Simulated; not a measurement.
Reactions of C$_{2}$H$_{10}$SiSn, SMILES `CC[SiH2][SnH3]`.

Program: an electronic-structure code. Geometries: PBE0-D4/def2-TZVP. ΔE: electronic, gas phase. CCSD(T)/CBS adds triple-zeta CCSD(T) − MP2 to the extrapolated MP2 energy (def2 sets, frozen cores). This one scheme is used for every species. Elements past krypton have def2 core potentials. For Se, Sn outer-core shells are correlated without core-valence functions, which leaves a few kJ/mol of doubt a bond. Scalar relativity is left out up to krypton. Each species was taken in one conformer, which may not be the lowest.

Task: Order these by ΔE at CCSD(T)/CBS, lowest first. (An estimate is asked.)
A. `CC[SiH2][SnH3]` + `CS[SiH3]` → `CC[SiH2][SiH3]` + `C[S][SnH3]`
B. `CC[SiH2][SnH3]` + `FCN[SiH2]F` → `CC[SiH2][SiH2]F` + `FC[NH][SnH3]`
C. `CC[SiH2][SnH3]` + `C#CCO` → `C#CCOCC` + `[SiH3][SnH3]`
D. `CC[SiH2][SnH3]` + `COC1=NC1` → `CO[SiH2][SnH3]` + `CCC1=NC1`
E. `CC[SiH2][SnH3]` + CH₃SH → `C[S][SnH3]` + `CC[SiH3]`
F. `CC[SiH2][SnH3]` + `N[SiH]([SiH3])[SeH]` → `N[SiH]([SiH3])[SnH3]` + `CC[SiH2][SeH]`
G. `CC[SiH2][SnH3]` + `F[SiH2]O[SiH2]Cl` → `Cl[SiH2][O][SnH3]` + `CC[SiH2][SiH2]F`

Result: D (-24.2 kcal/mol), E (-6.5 kcal/mol), F (+1.2 kcal/mol), A (+6.4 kcal/mol), C (+14.0 kcal/mol), B (+26.0 kcal/mol), G (+29.3 kcal/mol).

Largest T1 diagnostic: 0.013, for `[SiH3][SnH3]`.

Wall times of runs on species here (6 to 14 atoms): PBE0-D4/def2-TZVP relaxation (20 runs), 2.7 s to 2.4 min each on 2 to 4 threads, plus one NVIDIA H100 GPU for one of the runs; PBE0-D4/def2-TZVP vibrational analysis (13 runs), 7.5 s to 3.9 min each on 2 to 4 threads. They ran on various AMD EPYC, Arm Neoverse and Intel Xeon processors (where recorded). Some hosts and some GPUs were shared with other jobs. The program was a development build.
